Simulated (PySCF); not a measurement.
Series: adamantane-like sesquioxide and sesquichalcogenide cages. All species are isolated molecules in the gas phase. Each species was relaxed from one start; no search for lower structures was made at this level. Multiplicities of some members were assumed. In the def2 sets, heavy atoms carry core potentials.

The S1 excitation (TDA) from two functionals at the same geometries (B3LYP-D3(BJ)/def2-SVP), both in PySCF: PBE-D3(BJ)/def2-SVP and ωB97X-D3(BJ)/def2-SVP. Excitations are Tamm–Dancoff values on a coarser integration grid. The basis has no diffuse functions, so Rydberg states are missing or too high.

```
species  ωB97X-D3(BJ)/def2-SVP (eV)
-------  --------------------------
In4O6                          2.71
Ga4O6                          3.51
Al4O6                          4.52
Sc4O6                          4.73
```

Problem. What does PBE-D3(BJ)/def2-SVP give for each?

Solution. 
- In4O6: 0.77
- Ga4O6: 1.41
- Al4O6: 2.51
- Sc4O6: 3.09
Over these rows, drawn at random from the members with no instability flagged (it was tested for open shells, ions and some series alone), PBE minus ωB97X-D3(BJ): mean -1.92 eV, from -2.09 eV to -1.64 eV.
